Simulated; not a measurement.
Nudged elastic band run: BH7O4

The input (input.yaml):

```yaml
crystal:
  periodic: [false, false, false]
  atoms:
    - { symbol: B, position_ang: [-0.30498, 0.701939, -0.879729] }
    - { symbol: H, position_ang: [0.712793, 1.359345, -0.881661] }
    - { symbol: O, position_ang: [-0.183168, -0.655734, -1.19545] }
    - { symbol: O, position_ang: [-1.573949, 1.234542, -0.952245] }
    - { symbol: H, position_ang: [0.47362, -0.230614, 1.433312] }
    - { symbol: O, position_ang: [-0.156699, 0.545914, 1.448999] }
    - { symbol: H, position_ang: [0.932517, -1.4733, -0.019361] }
    - { symbol: O, position_ang: [1.445715, -1.573981, 0.824541] }
    - { symbol: H, position_ang: [-1.065692, -1.059189, -1.321808] }
    - { symbol: H, position_ang: [-1.578884, 2.187063, -0.751116] }
    - { symbol: H, position_ang: [-1.010241, 0.137261, 1.69527] }
    - { symbol: H, position_ang: [2.308969, -1.173348, 0.599148] }
basis:
  gaussian: { orbitals: def2-SVP }
hamiltonian:
  xc: blyp
  dispersion: d4
neb:
  order_check: false
  images: 9
  f_tol: 0.05
  max_iterations: 60
  final_atoms:
    - { symbol: B, position_ang: [-1.06934387, 0.39782913, -0.0350728] }
    - { symbol: H, position_ang: [1.78192792, -1.99909264, -1.54258185] }
    - { symbol: O, position_ang: [-1.3163067, -0.69283548, -0.825372] }
    - { symbol: O, position_ang: [-0.49176644, 1.54428836, -0.56004905] }
    - { symbol: H, position_ang: [0.95939952, 0.01233625, 1.5259817] }
    - { symbol: O, position_ang: [-1.38665249, 0.36812255, 1.31160151] }
    - { symbol: H, position_ang: [1.72354967, -1.56944344, -0.90566952] }
    - { symbol: O, position_ang: [1.6741837, -0.00447214, 0.85681582] }
    - { symbol: H, position_ang: [-0.98208628, -0.57352156, -1.73348466] }
    - { symbol: H, position_ang: [-0.50289368, 2.27308275, 0.08935349] }
    - { symbol: H, position_ang: [-1.79586483, -0.48396797, 1.55515636] }
    - { symbol: H, position_ang: [1.40585448, 0.72757219, 0.26322101] }
  initial_path:
    images:
      - { positions_ang: [[-0.30498, 0.701939, -0.879729], [0.712793, 1.359345, -0.881661], [-0.183168, -0.655734, -1.19545], [-1.573949, 1.234542, -0.952245], [0.47362, -0.230614, 1.433312], [-0.156699, 0.545914, 1.448999], [0.932517, -1.4733, -0.019361], [1.445715, -1.573981, 0.824541], [-1.065692, -1.059189, -1.321808], [-1.578884, 2.187063, -0.751116], [-1.010241, 0.137261, 1.69527], [2.308969, -1.173348, 0.599148]] }
      - { positions_ang: [[-0.37531616, 0.59943187, -0.82696013], [0.72290409, 1.03374113, -0.88304777], [-0.44816127, -0.68249448, -1.16576471], [-1.42618135, 1.28546029, -0.96001712], [0.51188577, -0.26010274, 1.40027561], [-0.2303381, 0.44860529, 1.3838943], [1.03077229, -1.28731679, -0.05819885], [1.52731663, -1.40683092, 0.85503882], [-1.28469343, -0.9414336, -1.39091211], [-1.33443773, 2.17752916, -0.69772747], [-1.0269261, -0.02667409, 1.62288924], [2.33317636, -0.94001713, 0.72043018]] }
      - { positions_ang: [[-0.44565232, 0.49692474, -0.77419126], [0.73301518, 0.70813726, -0.88443454], [-0.71315453, -0.70925497, -1.13607942], [-1.2784137, 1.33637858, -0.96778923], [0.55015153, -0.28959147, 1.36723922], [-0.30397719, 0.35129658, 1.31878961], [1.12902758, -1.10133357, -0.0970367], [1.60891825, -1.23968083, 0.88553664], [-1.50369485, -0.82367819, -1.46001623], [-1.08999146, 2.16799532, -0.64433893], [-1.04361121, -0.19060919, 1.55050848], [2.35738372, -0.70668626, 0.84171236]] }
      - { positions_ang: [[-0.51598849, 0.3944176, -0.72142238], [0.74312627, 0.38253339, -0.88582131], [-0.9781478, -0.73601545, -1.10639413], [-1.13064605, 1.38729687, -0.97556135], [0.5884173, -0.31908021, 1.33420283], [-0.37761629, 0.25398788, 1.25368491], [1.22728288, -0.91535036, -0.13587455], [1.69051988, -1.07253075, 0.91603446], [-1.72269628, -0.70592279, -1.52912034], [-0.84554518, 2.15846147, -0.5909504], [-1.06029631, -0.35454428, 1.47812771], [2.38159108, -0.47335539, 0.96299454]] }
      - { positions_ang: [[-0.58632465, 0.29191047, -0.66865351], [0.75323736, 0.05692952, -0.88720808], [-1.24314107, -0.76277594, -1.07670884], [-0.9828784, 1.43821517, -0.98333346], [0.62668307, -0.34856895, 1.30116644], [-0.45125539, 0.15667917, 1.18858022], [1.32553817, -0.72936714, -0.1747124], [1.77212151, -0.90538066, 0.94653228], [-1.9416977, -0.58816738, -1.59822446], [-0.60109891, 2.14892763, -0.53756186], [-1.07698142, -0.51847937, 1.40574695], [2.40579844, -0.24002452, 1.08427672]] }
      - { positions_ang: [[-0.65666081, 0.18940334, -0.61588464], [0.76334845, -0.26867435, -0.88859485], [-1.50813434, -0.78953642, -1.04702355], [-0.83511075, 1.48913346, -0.99110558], [0.66494884, -0.37805769, 1.26813005], [-0.52489449, 0.05937046, 1.12347552], [1.42379346, -0.54338393, -0.21355024], [1.85372313, -0.73823058, 0.9770301], [-2.16069913, -0.47041198, -1.66732857], [-0.35665264, 2.13939379, -0.48417333], [-1.09366652, -0.68241446, 1.33336619], [2.4300058, -0.00669365, 1.2055589]] }
      - { positions_ang: [[-0.73919742, 0.2310885, -0.49972227], [0.96706434, -0.61475801, -1.01939225], [-1.46976881, -0.77019623, -1.00269324], [-0.76644189, 1.50016444, -0.90489427], [0.72383897, -0.2999789, 1.31970038], [-0.69724609, 0.12112088, 1.16110072], [1.4837447, -0.74859583, -0.3519741], [1.81781525, -0.59147889, 0.95298724], [-1.92497656, -0.49103389, -1.68055979], [-0.38590085, 2.16613158, -0.36946796], [-1.23410618, -0.64272516, 1.37772422], [2.22517554, 0.14015952, 1.01709132]] }
      - { positions_ang: [[-0.82173403, 0.27277366, -0.38355991], [1.17078024, -0.96084167, -1.15018965], [-1.43140328, -0.75085605, -0.95836293], [-0.69777303, 1.51119542, -0.81868297], [0.78272911, -0.22190011, 1.37127071], [-0.86959769, 0.18287129, 1.19872592], [1.54369594, -0.95380773, -0.49039795], [1.78190736, -0.4447272, 0.92894439], [-1.68925399, -0.51165581, -1.69379101], [-0.41514906, 2.19286937, -0.2547626], [-1.37454584, -0.60303587, 1.42208226], [2.02034527, 0.28701269, 0.82862374]] }
      - { positions_ang: [[-0.90427065, 0.31445881, -0.26739754], [1.37449613, -1.30692532, -1.28098705], [-1.39303775, -0.73151586, -0.91403262], [-0.62910417, 1.5222264, -0.73247166], [0.84161925, -0.14382133, 1.42284104], [-1.04194929, 0.24462171, 1.23635111], [1.60364718, -1.15901963, -0.62882181], [1.74599947, -0.29797552, 0.90490153], [-1.45353142, -0.53227773, -1.70702222], [-0.44439726, 2.21960716, -0.14005724], [-1.51498551, -0.56334657, 1.46644029], [1.81551501, 0.43386586, 0.64015617]] }
      - { positions_ang: [[-0.98680726, 0.35614397, -0.15123517], [1.57821202, -1.65300898, -1.41178445], [-1.35467222, -0.71217567, -0.86970231], [-0.56043531, 1.53325738, -0.64626036], [0.90050939, -0.06574254, 1.47441137], [-1.21430089, 0.30637213, 1.27397631], [1.66359843, -1.36423154, -0.76724566], [1.71009158, -0.15122383, 0.88085868], [-1.21780885, -0.55289964, -1.72025344], [-0.47364547, 2.24634496, -0.02535188], [-1.65542517, -0.52365727, 1.51079833], [1.61068474, 0.58071903, 0.45168859]] }
      - { positions_ang: [[-1.06934387, 0.39782913, -0.0350728], [1.78192792, -1.99909264, -1.54258185], [-1.3163067, -0.69283548, -0.825372], [-0.49176644, 1.54428836, -0.56004905], [0.95939952, 0.01233625, 1.5259817], [-1.38665249, 0.36812255, 1.31160151], [1.72354967, -1.56944344, -0.90566952], [1.6741837, -0.00447214, 0.85681582], [-0.98208628, -0.57352156, -1.73348466], [-0.50289368, 2.27308275, 0.08935349], [-1.79586483, -0.48396797, 1.55515636], [1.40585448, 0.72757219, 0.26322101]] }
```

Run as:

```bash
$ dft run input.yaml --threads 2 --pin off --max-ram 3072MiB --backend cpu --events-out ev --progress --plain --runs-dir out
```

Output, in part (warnings, iteration lines, the closing report on the highest movable image, with atoms numbered from 0):

```
NEB end point (image 0): max|allowed force component| = 2.018e-2 eV/Å (the criterion of neb.relax_end_points is 1.000e-2)
NEB end point (image 10): max|allowed force component| = 2.785e-2 eV/Å (the criterion of neb.relax_end_points is 1.000e-2)
NEB iter   1: max|band force component| = 1.920e1 eV/Å  barrier→ = 3.6229 eV  barrier← = 4.3679 eV  Δτ_max = 0.2000 Å  (299 SCF iters)
NEB iter   2: max|band force component| = 3.663e0 eV/Å  barrier→ = 1.1016 eV  barrier← = 1.8466 eV  Δτ_max = 0.1999 Å  (303 SCF iters)
NEB iter   3: max|band force component| = 2.304e0 eV/Å  barrier→ = 0.9663 eV  barrier← = 1.7113 eV  Δτ_max = 0.1973 Å  (277 SCF iters)
NEB iter   4: max|band force component| = 2.558e0 eV/Å  barrier→ = 0.9264 eV  barrier← = 1.6714 eV  Δτ_max = 0.1001 Å  (276 SCF iters)
NEB iter   5: max|band force component| = 8.112e-1 eV/Å  barrier→ = 0.9104 eV  barrier← = 1.6554 eV  Δτ_max = 0.2000 Å  (262 SCF iters)
NEB iter   6: max|band force component| = 2.507e0 eV/Å  barrier→ = 0.8989 eV  barrier← = 1.6439 eV  Δτ_max = 0.0999 Å  (269 SCF iters)
NEB iter   7: max|band force component| = 4.656e-1 eV/Å  barrier→ = 0.8935 eV  barrier← = 1.6385 eV  CI = image 5  Δτ_max = 0.1934 Å  (260 SCF iters)
NEB iter   8: max|band force component| = 3.515e-1 eV/Å  barrier→ = 0.8889 eV  barrier← = 1.6339 eV  CI = image 5  Δτ_max = 0.1078 Å  (255 SCF iters)
NEB iter   9: max|band force component| = 6.283e-1 eV/Å  barrier→ = 0.8866 eV  barrier← = 1.6316 eV  CI = image 5  Δτ_max = 0.0546 Å  (262 SCF iters)
NEB iter  10: max|band force component| = 1.945e-1 eV/Å  barrier→ = 0.8853 eV  barrier← = 1.6303 eV  CI = image 5  Δτ_max = 0.0978 Å  (262 SCF iters)
NEB iter  11: max|band force component| = 3.605e-1 eV/Å  barrier→ = 0.8843 eV  barrier← = 1.6293 eV  CI = image 5  Δτ_max = 0.0488 Å  (262 SCF iters)
NEB iter  12: max|band force component| = 1.609e-1 eV/Å  barrier→ = 0.8836 eV  barrier← = 1.6286 eV  CI = image 5  Δτ_max = 0.0634 Å  (261 SCF iters)
NEB iter  13: max|band force component| = 1.968e-1 eV/Å  barrier→ = 0.8831 eV  barrier← = 1.6281 eV  CI = image 5  Δτ_max = 0.0318 Å  (259 SCF iters)
NEB iter  14: max|band force component| = 1.414e-1 eV/Å  barrier→ = 0.8827 eV  barrier← = 1.6277 eV  CI = image 5  Δτ_max = 0.0319 Å  (255 SCF iters)
NEB iter  15: max|band force component| = 4.936e-2 eV/Å  barrier→ = 0.8822 eV  barrier← = 1.6272 eV  CI = image 5  Δτ_max = 0.0132 Å  (254 SCF iters)
NEB iter  16: max|band force component| = 4.936e-2 eV/Å  barrier→ = 0.8817 eV  barrier← = 1.6267 eV  CI = image 5  Δτ_max = 0.0000 Å  (281 SCF iters)
Total energy: -8972.01441829 eV, -329.7154484223 hartree
Atom 0 at    -0.590526     0.208908    -0.502877 Å, force    -0.016100     0.003355     0.001695 eV/Å
Atom 1 at     0.758541    -0.041943    -0.920269 Å, force     0.012970     0.004906    -0.003551 eV/Å
Atom 2 at    -1.399560    -0.870906    -0.916883 Å, force    -0.001976     0.004452     0.002259 eV/Å
Atom 3 at    -0.950849     1.484342    -0.987166 Å, force    -0.001878    -0.009255     0.022585 eV/Å
Atom 4 at     0.702398    -0.463778     1.210168 Å, force    -0.017200     0.006877    -0.003519 eV/Å
Atom 5 at    -0.423460     0.128790     1.035353 Å, force     0.010221    -0.019942     0.001115 eV/Å
Atom 6 at     1.394580    -0.515239    -0.171915 Å, force     0.000506    -0.004420     0.001917 eV/Å
Atom 7 at     1.744848    -0.885364     0.894091 Å, force     0.006030     0.002164    -0.000662 eV/Å
Atom 8 at    -1.933840    -0.610442    -1.688554 Å, force     0.004938    -0.000925    -0.004007 eV/Å
Atom 9 at    -0.528886     2.194570    -0.472788 Å, force     0.003001     0.008910    -0.019588 eV/Å
Atom 10 at    -1.175048    -0.416173     1.348125 Å, force    -0.001872     0.005258     0.002336 eV/Å
Atom 11 at     2.401803    -0.212868     1.172613 Å, force     0.001359    -0.001380    -0.000581 eV/Å
Dipole moment:     0.322366     0.206360     0.468613 e Å
```

It converged. The band force fell under the threshold earlier too, but the program's further tests of the path sent the band on. Neighbouring images differ by up to 1.3 eV, so the band resolves the path poorly. A vibrational analysis at the climbing image gives one clearly imaginary mode, 1272i cm⁻¹: a first-order saddle point. The orbitals stay closed-shell, which can raise the energy where a bond breaks towards radicals; this wasn't checked here.

Final band (atoms are numbered from 1 in the order of the input):

```
image  path coordinate (Å)  energy (eV)  B1–H2 (Å)  H5–O6 (Å)  H7–O8 (Å)
    0                 0.00         0.00       1.21       1.00       0.99
    1                 0.89         0.03       1.21       1.00       0.99
    2                 1.78         0.15       1.21       0.99       0.98
    3                 2.68         0.22       1.22       0.99       0.98
    4                 3.57         0.33       1.24       1.01       0.99
    5                 4.46         0.88       1.43       1.28       1.18
    6                 5.47        -0.46       2.33       1.82       1.99
    7                 6.48        -0.65       3.14       1.93       2.27
    8                 7.49        -0.68       3.46       1.94       2.30
    9                 8.49        -0.72       3.77       2.03       2.33
   10                 9.50        -0.75       4.02       2.38       2.36
```

Time of the run: 3.3 min on 2 threads of Arm Neoverse V2, on a shared host, peak memory 0.14 GiB.
